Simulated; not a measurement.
Values are calculated unless marked as measured or tabulated.
Lr, configuration [Rn] 5f14 7s2 7p1 (the NIST ground configuration). Level of theory: Dirac Kohn-Sham, XLYP, spin-unpolarised, spherical densities, finite nucleus; open shells fill j = l - 1/2 first; Fermi nuclear charge, rms radius 5.95 fm (estimated from 0.836 A^(1/3) + 0.57 fm) (a radial shooting solver on a logarithmic mesh with Libxc functionals).

Unscreened Slater integrals over Kohn-Sham orbitals (cm^-1). Large and small components are both included. Empty in this configuration: 7p3/2.

F0(7p1/2,7p1/2): 43715
F0(7p1/2,7s1/2): 49539
G1(7p1/2,7s1/2): 30374
F0(7p1/2,5f7/2): 57440
G4(7p1/2,5f7/2): 1666.5
F0(7p1/2,5f5/2): 57532
G2(7p1/2,5f5/2): 1776.7
F0(7p1/2,7p3/2): 37658
G2(7p1/2,7p3/2): 17748
F0(7s1/2,7s1/2): 59064
F0(7s1/2,5f7/2): 75611
G3(7s1/2,5f7/2): 3637.7
F0(7s1/2,5f5/2): 75801
G3(7s1/2,5f5/2): 3373.3
F0(7s1/2,7p3/2): 40908
G1(7s1/2,7p3/2): 16813
F0(5f7/2,5f7/2): 198270
F2(5f7/2,5f7/2): 97641
F4(5f7/2,5f7/2): 63675
F6(5f7/2,5f7/2): 46754
F0(5f7/2,5f5/2): 201610
F2(5f7/2,5f5/2): 99419
F4(5f7/2,5f5/2): 64897
G2(5f7/2,5f5/2): 99218
G4(5f7/2,5f5/2): 64791
G6(5f7/2,5f5/2): 47604
F0(5f7/2,7p3/2): 44945
F2(5f7/2,7p3/2): 4593.6
G2(5f7/2,7p3/2): 1095.0
G4(5f7/2,7p3/2): 956.42
F0(5f5/2,5f5/2): 205100
F2(5f5/2,5f5/2): 101390
F4(5f5/2,5f5/2): 66273
F0(5f5/2,7p3/2): 44997
F2(5f5/2,7p3/2): 4400.7
G2(5f5/2,7p3/2): 1042.7
G4(5f5/2,7p3/2): 910.60
F0(7p3/2,7p3/2): 33775
F2(7p3/2,7p3/2): 17644

The calculation behind this took 0.27 s of wall time on one thread (processor not recorded).
